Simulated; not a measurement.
# A barrier at the coupled-cluster level

Start structure (AlH5O3, singlet), relaxed at PBE0-D4/def2-TZVP:

```xyz
9
angstrom
Al 0.3144 -0.3208 -0.2129
O 1.0765 0.4575 -1.5027
O 1.2436 -0.5295 1.1843
O -1.2305 -0.9776 -0.4592
H -0.3185 1.7918 0.7298
H -0.9868 1.5501 0.4825
H 0.6515 0.5443 -2.3537
H 0.9482 -0.9901 1.9656
H -1.6984 -1.5258 0.1661
```

The step: AlH₃O₃ ([OH][Al]([OH])[OH]) + H₂ → AlH₃O₂ ([OH][AlH][OH]) + H₂O (still joined by a long Al–O bond); bonds formed: Al1–H6, O2–H5; bonds broken: H5–H6; bonds weakened to dative contacts: Al1–O2. Computed with an electronic-structure code (basis: def2-TZVPP and def2-QZVPP); correlated methods freeze the cores. Extrapolation: Hartree–Fock as exp(−7.88 √X), correlation as X^−2.97. Energies below are by CCSD(T) at an estimated basis limit (MP2 extrapolated from triple and quadruple zeta, plus CCSD(T) − MP2 in triple zeta).

Task: What are the electronic barrier and the energy of the step, from the start structure to the end structure? (To be estimated.)

Result: Computed: Barrier 1.123 eV; step energy 0.304 eV (uphill); reverse barrier, their difference, 0.819 eV. Barrier and step energy count from the start structure, the reverse barrier from the end structure.

The saddle point: One imaginary mode of 1182i cm⁻¹.
```tsv
pair	start (Å)	saddle (Å)	end (Å)
Al1–H6	2.38	1.76	1.59
O2–H5	2.95	1.22	0.96
Al1–O2	1.69	1.84	1.99
H5–H6	0.75	1.08	2.78
```

Zero-point energy (harmonic, PBE0-D4): ZPE is 1.471 eV at the start and 1.510 eV at the saddle, so the barrier goes from 1.123 to 1.163 eV.

No T1 diagnostic of these runs exceeds 0.013.

Labels in which every atom is bracketed show which atoms are joined, not bond orders.

For scale, one of the runs: CCSD(T)/def2-TZVPP, 205 basis functions, launched by `dft run in.yaml --threads 4 --pin off --events-out ev --progress --plain --max-ram 9574MiB`. The run took 54 s on 4 CPU threads of an Arm Neoverse V1 (shared host), with 2.7 GiB of host memory at its peak.
